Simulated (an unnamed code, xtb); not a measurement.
## Ranking isomers of C2H10O2Si3

4 gas-phase structures of C2H10O2Si3, from a drawn sample of its isomers (lower ones may exist). Each was relaxed with GFN2-xTB; where two conformers were screened, the lower at r2SCAN-D4/def2-SVP is listed:

A. `CC(=O)[SiH2][SiH2]O[SiH3]`, a singlet
B. `C=CO[Si@@H]([SiH3])O[SiH3]`, a singlet
C. `[SiH3]OC[Si@@H]1C[SiH2]O1`, a singlet
D. `CO[Si@@H]1O[SiH2][Si@H]1C`, a singlet

Question: Which do you expect lowest at r2SCAN-D4/def2-SVP, and how would the others follow?

Answer: Calculated order at r2SCAN-D4/def2-SVP: D (0.0), C (7.4), B (16.2), A (30.5) kcal/mol.

Energies above the lowest of each column, in kcal/mol; the last columns are at B3LYP/def2-SVP geometries and were run for some of them only (a dash: not run or not comparable):

```csv
structure,GFN2-xTB,HF/STO-3G,r2SCAN-D4/def2-SVP,B3LYP/def2-SVP,CCSD(T)/def2-SVP + ΔMP2/def2-TZVPP
D,21.3,0.0,0.0,0.0,0.0
C,11.2,2.6,7.4,7.1,4.4
B,0.0,27.7,16.2,10.4,14.7
A,28.7,28.9,30.5,–,–
```

CCSD(T)/def2-SVP + ΔMP2/def2-TZVPP puts D lowest of those it was run on; GFN2-xTB picks B. Some further structures that were screened fall inside this span and aren't listed. Flexible structures stand in one conformer each, not always the lowest. Frequencies (GFN2-xTB) were run for B, C, D alone. The ΔMP2 step shifts differences by up to 4.6 kcal/mol, which makes them less sure. ΔMP2 is the change of the MP2 energy from the smaller to the larger basis.

Over these structures GFN2-xTB departs from r2SCAN-D4/def2-SVP by 10.8 kcal/mol on average once a common shift is removed. The r2SCAN-D4/def2-SVP energy: about 2.7 s on a shared host (unnamed code).

Hardware for the timed runs behind this: 4 threads of Arm Neoverse V1. The machines were shared with other jobs. The unnamed code was a development build.
